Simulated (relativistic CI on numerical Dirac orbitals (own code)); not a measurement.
# Energy levels of No LXXI

Computed by Dirac-Coulomb-Breit CI, separate exchange-only KLI orbitals for each configuration, QED by a radiative potential, unscaled Slater integrals (own radial code, finite nucleus).

Configuration list (outside the closed core [Ar] 3d10): 4s2.4p2, 4s2.4p.4d, 4s.4p3, 4s2.4d2, 4p4, 4s2.4p.4f, 4s.4p2.4d, 4s2.4f2, 4s.4p2.4f, 4p2.4d2, 4s2.4d.4f, 4s.4p.4d2, 4p3.4d, 4p2.4f2, 4s.4p.4d.4f, 4p3.4f. Levels of other configurations are missing.

The lowest level is 4s2.4p2 3P_0, with 68 % of that term; Hund's rules for 4s2.4p2 give 3P with J = 0, in agreement.

| No. | Configuration | Term | J | E (10³ cm⁻¹) | % | Landé g | jj configuration (%) |
| --- | --- | --- | --- | --- | --- | --- | --- |
| 1 | 4s2.4p2 | 3P | 0 | 0.0 | 68 |  | 4p1/2^2 (100) |
| 2 | 4s2.4p2 | 3P | 1 | 4405.8 | 100 | 1.490 | 4p1/2 4p3/2 (100) |
| 3 | 4s2.4p2 | 1D | 2 | 4458.3 | 66 | 1.157 | 4p1/2 4p3/2 (100) |
| 4 | 4s.4p3 | 3P° | 2 | 5853.9 | 48 | 1.505 | 4s 4p3/2 (99) |
| 5 | 4s.4p3 | 1P° | 1 | 6039.5 | 29 | 1.111 | 4s 4p3/2 (94) |
| 6 | 4s2.4p.4d | 3F° | 2 | 6467.9 | 75 | 0.752 | 4p1/2 4d3/2 (100) |
| 7 | 4s2.4p.4d | 3D° | 1 | 6731.0 | 48 | 0.844 | 4p1/2 4d3/2 (94) |
| 8 | 4s2.4p.4d | 3P° | 2 | 7464.6 | 47 | 1.282 | 4p1/2 4d5/2 (99) |
| 9 | 4s2.4p.4d | 3F° | 3 | 7480.0 | 48 | 1.102 | 4p1/2 4d5/2 (99) |
| 10 | 4s.4p2.4d | 3D | 1 | 7931.9 | 47 | 0.466 | 4s 4p1/2^2 4d3/2 (100) |
| 11 | 4s.4p2.4d | 3D | 2 | 7986.1 | 30 | 1.110 | 4s 4p1/2^2 4d3/2 (99) |
| 12 | 4s.4p2.4d | 3D | 3 | 8894.2 | 37 | 1.331 | 4s 4p1/2^2 4d5/2 (98) |
| 13 | 4s2.4p2 | 3P | 2 | 8906.3 | 65 | 1.316 | 4p3/2^2 (99) |
| 14 | 4s.4p2.4d | 3F | 2 | 9001.1 | 26 | 1.038 | 4s 4p1/2^2 4d5/2 (98) |
| 15 | 4s2.4p2 | 1S | 0 | 9025.7 | 67 |  | 4p3/2^2 (99) |
| 16 | 4s2.4p.4f | 3G | 3 | 9657.8 | 73 | 0.814 | 4p1/2 4f5/2 (100) |
| 17 | 4s2.4p.4f | 3F | 2 | 9745.4 | 45 | 0.877 | 4p1/2 4f5/2 (99) |
| 18 | 4s2.4p.4f | 3D | 3 | 9981.3 | 53 | 1.194 | 4p1/2 4f7/2 (98) |
| 19 | 4s2.4p.4f | 3G | 4 | 9985.3 | 42 | 1.074 | 4p1/2 4f7/2 (100) |
| 20 | 4s.4p3 | 3D° | 2 | 10189.3 | 49 | 1.548 | 4s 4p1/2 4p3/2^2 (98) |
| 21 | 4s.4p3 | 3D° | 3 | 10311.7 | 98 | 1.317 | 4s 4p1/2 4p3/2^2 (98) |
| 22 | 4s.4p3 | 3P° | 0 | 10381.8 | 95 |  | 4s 4p1/2 4p3/2^2 (95) |
| 23 | 4s.4p3 | 3P° | 1 | 10493.6 | 41 | 1.300 | 4s 4p1/2 4p3/2^2 (95) |
| 24 | 4s.4p3 | 1D° | 2 | 10502.9 | 70 | 1.084 | 4s 4p1/2 4p3/2^2 (91) |
| 25 | 4s.4p3 | 3S° | 1 | 10529.1 | 35 | 1.331 | 4s 4p1/2 4p3/2^2 (99) |
| 26 | 4s2.4p.4d | 3D° | 2 | 11094.8 | 46 | 1.033 | 4p3/2 4d3/2 (87) |
| 27 | 4s2.4p.4d | 3F° | 3 | 11109.9 | 49 | 1.071 | 4p3/2 4d3/2 (97) |
| 28 | 4s2.4p.4d | 3P° | 0 | 11119.3 | 94 |  | 4p3/2 4d3/2 (94) |
| 29 | 4s2.4p.4d | 3P° | 1 | 11120.7 | 53 | 1.089 | 4p3/2 4d3/2 (95) |
| 30 | 4s.4p2.4f | 3F° | 2 | 11139.8 | 44 | 0.662 | 4s 4p1/2^2 4f5/2 (95) |

Energies count from the lowest computed level; ° marks odd parity. Filled j subshells are mostly left out of the jj labels.

The mean weight of the leading LS term, summed over parents, in these 30 levels is 56 %, and that of the leading jj configuration (from the same eigenvectors) 97 %, so jj coupling describes them better and the LS labels are nominal.

At this charge energies of transitions that change n are usually good to better than 1 %, and those within a shell (Δn = 0) to a few per cent.

LS names give the leading component of a level, which can be under half, so a name can repeat, a term be missing and a line seem to break the LS rules.

Timing: the run behind this took 0.9 s (wall time) on one thread (processor not recorded).
